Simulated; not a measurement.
Values are calculated unless marked as measured or tabulated.
Orbital eigenvalues (eV) of the bohrium ion Bh+, [Rn] 5f14 6d4 7s2, at several levels of relativity; Dirac values are averaged over j with weights 2j + 1. Spin-unpolarised spherical Kohn-Sham, LDA (Slater exchange, Perdew-Wang correlation), point nucleus unless stated (finite: rms radius 5.9733 fm), a radial shooting solver on a logarithmic mesh with Libxc functionals. A level marked "c x" has the speed of light scaled by that factor and shares open shells by 2j + 1; other Dirac levels either fill j = l - 1/2 first or share by 2j + 1.

shell       non-rel.  Dirac, 2j+1 shares  Dirac, 2j+1 shares, finite nucleus  Dirac, c x 5  change of magnitude, last against first (%)
4d           -1310.8             -1298.5                             -1299.0       -1310.7                                        0.00
4f           -870.00             -798.26                             -798.68       -867.51                                        -0.29
5s           -420.81             -617.00                             -613.30       -425.85                                        +1.20
5p           -349.92             -416.10                             -416.09       -351.80                                        +0.54
5d           -221.96             -213.60                             -213.77       -221.74                                        -0.10
6s           -70.371             -107.38                             -106.61       -71.234                                        +1.23
5f           -62.668             -45.183                             -45.293       -62.028                                        -1.02
6p           -48.719             -56.881                             -56.911       -48.908                                        +0.39
6d           -16.577             -13.273                             -13.314       -16.457                                        -0.73
7s           -11.497             -15.291                             -15.209       -11.582                                        +0.73
7p (empty)   -7.4231             -7.5473                             -7.5611       -7.4210                                        -0.03
6f (empty)   -1.1118            -0.94005                            -0.94105       -1.1022                                        -0.87

Cost: 4 timed runs behind this took 0.14 to 0.22 s of wall time each, on one thread of AMD EPYC 7R43. The hosts were shared with other jobs.
